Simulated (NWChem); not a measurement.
|  | SMILES | formula | geometry optimised at |
|---|---|---|---|
| A | C([NH])=O | CH2NO, doublet | PBE-D3(BJ)/def2-SVP, spin-unrestricted |
| B | [C](Cl)=CCl | C2HCl2, doublet | PBE-D3(BJ)/def2-SVP, spin-unrestricted |
| C | [In]=[O] | InO, doublet | PBE0/def2-SVP |
| D | [c]1cnc[nH]1 | C3H3N2, doublet | PBE-D3(BJ)/def2-SVP, spin-unrestricted |

### Question
Rank by dipole moment, lowest first, as NWChem gives it at SCAN/def2-SVP; def2 core potentials past Kr. Flexible species stand in one conformer each, which need not be the lowest.

### Answer
B (0.70 D), A (1.18 D), D (3.16 D), C (3.58 D)
